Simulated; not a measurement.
Results of a calculation; reference values are marked as such.
The mercury ion Hg2+, 78 electrons, occupied as [Xe] 4f14 5d10 (the NIST ground configuration). Level of theory: Dirac Kohn-Sham, PBE, spin-unpolarised, spherical densities, finite nucleus; Fermi nuclear charge, rms radius 5.4648 fm (a radial shooting solver on a logarithmic mesh with Libxc functionals).

Radial electron density D(r) = 4 pi r^2 rho(r):

```
   r/bohr * D(r) (the largest magnitude, 149, reaches the edge; | marks zero)
 0.001347 |     *
 0.001568 |       *
 0.001825 |         *
 0.002125 |           *
 0.002474 |             *
  0.00288 |                *
 0.003352 |                   *
 0.003903 |                       *
 0.004543 |                           *
 0.005289 |                              *
 0.006158 |                                  *
 0.007226 |                                     *
 0.008412 |                                        *
 0.009793 |                                          *
   0.0114 |                                          *
  0.01327 |                                         *
  0.01545 |                                        *
  0.01799 |                                      *
  0.02094 |                                     *
  0.02438 |                                     *
  0.02838 |                                        *
  0.03304 |                                            *
  0.03846 |                                                 *
  0.04478 |                                                     *
  0.05213 |                                                      *
  0.06068 |                                                    *
  0.07065 |                                               *
  0.08224 |                                           *
  0.09574 |                                           *
   0.1115 |                                              *
   0.1298 |                                                  *
   0.1511 |                                                  *
   0.1759 |                                            *
   0.2047 |                                   *
   0.2383 |                             *
   0.2775 |                            *
    0.323 |                               *
    0.376 |                                 *
   0.4378 |                             *
   0.5096 |                      *
   0.5933 |               *
   0.6907 |          *
   0.8041 |        *
   0.9436 |       *
    1.098 |      *
    1.279 |    *
    1.489 |   *
    1.733 | *
    2.018 |*
    2.349 |*
    2.734 *
    3.183 *
    3.706 *
    4.314 *
    5.022 *
    5.847 *
```

D(r) has 4 maxima, at r = 0.0112, 0.0513, 0.142, 0.367 bohr, and minima at 0.0220, 0.0913, 0.260 bohr, inside which lie 2.03, 11.06, 30.02 electrons.

Timing: the run behind this took 0.18 s (wall time) on one thread (processor not recorded).
